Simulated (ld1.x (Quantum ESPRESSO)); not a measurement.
## What the settings do to the TM potential of plutonium (Pu)

Base potential:

plutonium, norm-conserving Troullier–Martins (Kleinman–Bylander form), made with ld1.x (Quantum ESPRESSO) 7.5 (PBE, scalar-relativistic). Core [Xe] 4f14 5d10 6s2, reference 5f6 6p6 6d0 7s0 7p0 (charge +2). Waves: 7s (bound, empty): rc 2.90 bohr; 6p (bound): rc 1.70 bohr; 6d (bound, empty): rc 3.75 bohr; 5f (bound): rc 1.05 bohr. Local part: all-electron potential smoothed inside 2.05 bohr (lloc = -2). Core correction: none.

All-electron outer shells of the reference configuration (PBE, scalar-relativistic, ld1.x):

```tsv
shell	level (eV)	outermost node (bohr)	outermost maximum (bohr)
5d	-119.20	0.41	0.76
6s	-62.41	0.75	1.29
6p	-35.74	0.85	1.56
5f	-15.21	0.42	0.99
7s	-14.60	1.68	3.18
6d	-13.14	1.03	2.27
7p	-9.71	2.11	4.08
```

Cutoffs, loose and tight: the cutoffs (Ry, on a coarse ladder) from which the occupation-weighted sum of valence levels, in a spherical-Bessel basis at the reference potential, stays within 10 and 1 mRy of its value at 400 Ry. They do not see the model core or the augmentation charge, which bear on the density cutoff. Test errors are all-electron minus pseudo excitation energies from the reference, over the configurations 5f6 6p6 6d0 7s2 7p0; 5f6 6p6 6d0 7s1 7p0; 5f5 6p6 6d0 7s0 7p0; 5f5 6p6 6d1 7s1 7p0; 5f7 6p6 6d0 7s0 7p0; 5f6 6p6 6d0 7s0 7p1; 5f6 6p6 6d1 7s1 7p0. A dash means not determined; rows that change the core or the reference have their own tests. The largest error is taken over the tests solved by every variant that gives reliable tests at all: 5f5 6p6 6d0 7s0 7p0; 5f5 6p6 6d1 7s1 7p0; 5f6 6p6 6d0 7s0 7p1; 5f6 6p6 6d0 7s1 7p0; 5f6 6p6 6d0 7s2 7p0; 5f6 6p6 6d1 7s1 7p0.

A true bound ghost makes a file unfit for plane-wave use even where its test errors are small: the radial tests pick states by their node count and pass the ghost by.

```tsv
change	outcome	cutoff, loose	cutoff, tight	bound ghosts	largest test error (meV)
base	generated	160 Ry	200 Ry	s	-144
wave 5f (bound): rc 1.05 bohr becomes 5f (bound): rc 0.66 bohr	failed: run_pseudo: Errors in PS-KS equation	–	–	–	–
wave 5f (bound): rc 1.05 bohr becomes 5f (bound): rc 0.86 bohr	generated	260 Ry	300 Ry	s	-139
wave 5f (bound): rc 1.05 bohr becomes 5f (bound): rc 0.98 bohr	generated	200 Ry	230 Ry	s	-143
wave 5f (bound): rc 1.05 bohr becomes 5f (bound): rc 1.12 bohr	generated	160 Ry	180 Ry	s	-144
wave 5f (bound): rc 1.05 bohr becomes 5f (bound): rc 1.26 bohr	generated	140 Ry	160 Ry	s	-143
wave 5f (bound): rc 1.05 bohr becomes 5f (bound): rc 1.40 bohr	generated	120 Ry	140 Ry	s	-140
wave 5f (bound): rc 1.05 bohr becomes 5f (bound): rc 1.52 bohr	generated	110 Ry	140 Ry	s	-135
```

Reading the sweep of the f radius (base included, trends over the rows without a ghost): Bound ghosts are found at 0.86, 0.98, 1.05, 1.12, 1.26, 1.4, 1.52 bohr. Every judged row has one, so this setting neither creates nor removes them. The generation fails at 0.66 bohr.

Timing: 8 timed runs behind this (1 unconverged or failed) lasted 0.59 to 2.3 s of wall time each (median 2.2 s), on one thread (processor not recorded).
